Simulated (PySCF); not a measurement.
³³S chemical shifts

PySCF 2.14.0 with density-fitted response routines calculation with NMR shieldings at PBE0/pcSseg-1/GIAO and geometry from GFN2-xTB; one averaged value for each set of equivalent atoms, single conformer, gas phase, no relativistic terms.

Shieldings were converted by a linear fit to measured shifts: ³³S (scatter 33.3 ppm rms vs sulfate, solution or neat liquid). Occasional misses reach two or three times the rms, and more in compound classes unlike the fitted ones.

Q: Give the ³³S shifts of `C[P@@](=S)(CP)n1cccc1`.

A: 
```json
{"compound": "C[P@@](=S)(CP)n1cccc1", "environment": "sulfur bonded to P", "δ (ppm)": "-525"}
```

Q: Match the shifts 17, -292, -510 ppm to `O=[PH]1CCSCC1`, `CC(=O)P(C)(C)=S`, `CC[C@@]1(F)[C@H](C)C[S@@]1=O`.

A: 17: CC[C@@]1(F)[C@H](C)C[S@@]1=O (sulfoxide sulfur); -292: O=[PH]1CCSCC1 (sulfide sulfur); -510: CC(=O)P(C)(C)=S (sulfur bonded to P).

Run times: 4 timed runs behind this (PBE0/pcSseg-1 NMR shielding; inputs of 16 to 21 atoms) needed 40 s to 1.7 min of wall time each, on one thread of Intel Xeon at 2.7 GHz (where recorded). Some hosts were shared, so the times are rough.
